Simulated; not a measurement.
`C/N=C/Cl` + `[SiH3]O[Si]S` → `CS[Si]O[SiH3]` + `N=CCl`  (substitution at a C–N bond)

Program: an electronic-structure code. Geometries: PBE0-D4/def2-TZVP. ΔE: electronic, gas phase. CBS: MP2 limit from def2 TZ/QZ plus the TZ coupled-cluster correction, frozen cores. This one scheme is used for every species. DFT in def2-TZVPP. B3LYP here is the variant with VWN-RPA as its local correlation; programs differ in this. One conformer a species, not always the lowest.

```tsv
level	ΔE (kcal/mol)	difference from CCSD(T)/CBS
PBE-D4	-2.3	-0.2
revPBE-D4	-2.7	-0.6
PBE0-D4	-1.9	0.2
B3LYP-D4	-1.8	0.3
r2SCAN0-D4	-1.8	0.3
BHLYP-D4	-1.4	0.7
CAM-B3LYP	-0.2	1.9
LC-ωPBE	-0.9	1.2
SCS-MP2/def2-QZVPP	-1.7	0.4
HF/CBS(def2)	0.4	2.5
CCSD(T)/CBS	-2.1	0
```

Largest T1 diagnostic among the species: 0.015.

The D4 term adds −1.1 kcal/mol with B3LYP and −0.6 kcal/mol with PBE0; it sums over pairs of atoms, weighted by their polarisabilities, and B3LYP, whose exchange is more repulsive, gets the larger term. At CCSD(T), def2-SVP lies +3.1 kcal/mol from the extrapolated value and def2-TZVPP +0.8 kcal/mol.

CCSD(T)/CBS has its own doubt, a few kJ/mol and more with outer-core shells, so smaller differences from it don't rank the levels.

Wall-clock times of runs on species here (5 to 11 atoms): revPBE-D4/def2-TZVPP single point (4 runs), 0.95 to 2.2 s each; PBE0-D4/def2-TZVP vibrational analysis (4 runs), 28 s to 2.2 min each. They ran on 2 to 4 threads of various AMD EPYC, Arm Neoverse and Intel Xeon processors. The hosts were shared with other jobs. The program was a development build.
